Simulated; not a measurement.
Po+, 83 electrons, occupied as [Xe] 4f14 5d8 6s2 6p3 7s2 (not the ground configuration). Method: Dirac Kohn-Sham, BLYP, spin-unpolarised, spherical densities, finite nucleus; open shells fill j = l - 1/2 first; Fermi nuclear charge, rms radius 5.5628 fm; computed with a radial shooting solver on a logarithmic mesh with Libxc functionals.

Normalised radial functions P(r) = r R(r) (large component), r in bohr:

r           5d5/2    6p1/2    7s1/2
0.003468   0.0003   0.0204   0.0368
0.004069   0.0005   0.0244   0.0390
0.004775   0.0007   0.0293   0.0407
0.005604   0.0011   0.0352   0.0418
0.006576   0.0017   0.0423   0.0418
0.007656   0.0026   0.0502   0.0407
0.008984   0.0041   0.0598   0.0380
0.01054    0.0062   0.0708   0.0332
0.01237    0.0095   0.0831   0.0262
0.01452    0.0143   0.0962   0.0166
0.01704    0.0214   0.1095   0.0046
0.01999    0.0316   0.1219  -0.0096
0.02346    0.0461   0.1316  -0.0251
0.02754    0.0660   0.1364  -0.0406
0.03231    0.0928   0.1336  -0.0539
0.03792    0.1277   0.1201  -0.0625
0.0445     0.1710   0.0932  -0.0634
0.05222    0.2219   0.0516  -0.0542
0.06128    0.2771  -0.0035  -0.0335
0.07191    0.3302  -0.0671  -0.0026
0.08439    0.3709  -0.1293   0.0340
0.09904    0.3851  -0.1758   0.0680
0.1162     0.3573  -0.1904   0.0887
0.1364     0.2744  -0.1595   0.0859
0.16       0.1317  -0.0793   0.0543
0.1878    -0.0602   0.0382  -0.0018
0.2204    -0.2713   0.1630  -0.0667
0.2587    -0.4545   0.2528  -0.1159
0.3035    -0.5554   0.2668  -0.1255
0.3562    -0.5290   0.1839  -0.0833
0.418     -0.3584   0.0172   0.0024
0.4905    -0.0642  -0.1849   0.1018
0.5756     0.2977  -0.3527   0.1742
0.6755     0.6515  -0.4198   0.1842
0.7927     0.9223  -0.3479   0.1178
0.9303     1.0589  -0.1434  -0.0093
1.092      1.0489   0.1442  -0.1551
1.271      0.9274   0.4265  -0.2627
1.491      0.7294   0.6634  -0.3006
1.75       0.5131   0.7900  -0.2396
2.054      0.3211   0.7916  -0.0878
2.41       0.1770   0.6887   0.1187
2.828      0.0848   0.5260   0.3272
3.319      0.0347   0.3529   0.4865
3.895      0.0119   0.2069   0.5621
4.571      0.0033   0.1045   0.5442
5.364      0.0007   0.0446   0.4504
6.295      0.0001   0.0156   0.3197
7.387      0.0000   0.0044   0.1930
8.669      0.0000   0.0009   0.0976
10.17      0.0000   0.0002   0.0406
11.94      0.0000   0.0000   0.0136
14.01      0.0000   0.0000   0.0036

5d5/2: eigenvalue -56.250 eV, 2 radial nodes at r = 0.179, 0.505 bohr, <r> = 1.14 bohr, 90 % of the charge inside 1.69 bohr. 6p1/2: eigenvalue -23.492 eV, 4 radial nodes at r = 0.0607, 0.179, 0.424, 1.01 bohr, <r> = 2.14 bohr, 90 % of the charge inside 3.09 bohr. 7s1/2: eigenvalue -7.982 eV, 6 radial nodes at r = 0.0180, 0.0728, 0.187, 0.416, 0.921, 2.20 bohr, <r> = 4.47 bohr, 90 % of the charge inside 6.35 bohr.

The run behind this needed 0.24 s of wall time on one thread of Arm Neoverse N1. The host was shared with other jobs.
